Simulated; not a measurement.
[closo-1-(CN)B5H4]2- (CH4B5N²⁻). Total charge -2; singlet. Geometry PBE0-D4/def2-SVPD, basis def2-TZVPD.

| run | HOMO (eV) | LUMO (eV) |
| --- | --- | --- |
| A | 1.28 | 6.49 |
| B | 4.00 | 6.26 |
| C | 4.08 | 5.83 |
| D | 3.44 | 6.03 |
| E | 3.87 | 5.85 |
| F | 3.25 | 6.18 |

B3LYP takes the VWN-RPA correlation. A multiply charged anion in the gas phase is held together partly by the finite basis.

Problem. The runs used B3LYP, LDA (SPW92), PBE, PBE0, r2SCAN, ωB97M-V. Estimate which is which.

Solution. A ωB97M-V (range-separated); B r2SCAN (0 % exact exchange); C PBE (0 % exact exchange); D B3LYP (20 % exact exchange); E LDA (SPW92) (0 % exact exchange); F PBE0 (25 % exact exchange). Exact exchange lowers occupied and raises empty levels; among semilocal functionals meta-GGAs tend to open the gap a little, and such runs are hard to tell apart. The gap grows from 1.75 eV (PBE) to 5.20 eV (ωB97M-V). At ωB97M-V/def2-TZVPD, r2SCAN-D4/def2-TZVPD, PBE-D4/def2-TZVPD, B3LYP-D4/def2-TZVPD and others the highest occupied level of the charge -2 singlet lies above zero (up to 4.08 eV). The electron is either unbound and held by the finite basis, or the level is raised by self-interaction error.

Time and hardware: 6 timed runs behind this (inputs of 11 atoms) needed 1.9 to 14 s of wall time each (median 4 s), on 4 threads of Arm Neoverse V2. For example: PBE-D4/def2-TZVPD single point, 3.7 s; wB97M-V/def2-TZVPD single point, 14 s. The times give a sense of scale, and aren't a controlled comparison. The hosts were shared with other jobs. The program was a development build.
